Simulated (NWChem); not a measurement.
Species: CH$_{4}$AlF$_{3}$O; SMILES of its parts CO.[F][Al]([F])[F]

```xyz
10

Al    -0.0618     0.6083     0.0163
F      1.4735     1.1622    -0.3252
F     -0.8414     1.2722     1.3175
F     -1.0139     0.1412    -1.2663
C     -0.0167    -2.3361    -0.0544
O      0.5689    -1.1540     0.5641
H      0.1596    -2.3276    -1.1313
H     -1.0851    -2.2786     0.1433
H      0.4108    -3.2223     0.4176
H      1.5340    -1.1328     0.4316
```
Atoms are numbered in this order, from 1.

Program: NWChem. The geometry was optimised at B3LYP/6-31G* (spherical d). GIAO values for the isolated, static molecule; σ is the absolute isotropic shielding, δ = σ(reference) − σ with the isolated reference molecule computed at the same levels (13C: tetramethylsilane, 19F: trichlorofluoromethane, 1H: tetramethylsilane, 17O: water).

Task: Estimate the computed values for BHandHLYP/pcSseg-1. Quantities: σ Al1 (ppm); δ F2 (rotor mean) (ppm); δ C5 (ppm); δ O6 (ppm); δ H7 (rotor mean) (ppm); δ H10 (ppm).

Result: 
```
Property                 Result
-----------------------  ------
σ Al1 (ppm)               530.3
δ F2 (rotor mean) (ppm)  -200.9
δ C5 (ppm)                 59.0
δ O6 (ppm)                 12.8
δ H7 (rotor mean) (ppm)    4.00
δ H10 (ppm)                2.68
```
